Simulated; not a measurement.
Reactions of C$_{3}$H$_{10}$BFOSi (`C[Si](C)(C)OBF`).

Gas-phase electronic energies from the program, PBE0-D4/def2-TZVP geometries. CCSD(T)/CBS is the MP2 limit (def2-TZVPP, def2-QZVPP) plus CCSD(T) − MP2 in def2-TZVPP, frozen cores. This one scheme is used for every species. Functionals use def2-TZVPP. Each species was taken in one conformer, which may not be the lowest.

| reaction | CCSD/CBS(def2) (eV) | B2PLYP (eV) | CCSD(T)/CBS(def2) (eV) |
| --- | --- | --- | --- |
| `C[Si](C)(C)OBF` + `BC` → `B[Si](C)(C)C` + `COBF` | 2.53 | 2.51 | 2.52 |
| `C[Si](C)(C)OBF` + H₂ → `BF` + trimethylsilanol | 1.43 | 1.44 | 1.46 |
| `C[Si](C)(C)OBF` + `C#N` → `N#CBF` + trimethylsilanol | 1.25 | 1.20 | 1.24 |
| `C[Si](C)(C)OBF` + `BO` → `BOBF` + trimethylsilanol | 0.35 | 0.37 | 0.37 |
| `C[Si](C)(C)OBF` + `NN[SiH3]` → `C[Si](C)(C)NN` + `FBO[SiH3]` | 0.14 | 0.14 | 0.14 |

Largest T1 diagnostic: 0.015, for `N#CBF`.

Wall times of runs on species here: PBE0-D4/def2-TZVP vibrational analysis (12 runs), 0.15 s to 4.7 min each. They ran on 2 to 4 threads of AMD EPYC 7R13 or Arm Neoverse V1 (where recorded), plus one NVIDIA H100 GPU for one of the runs. Some shared hosts and GPUs; development build.
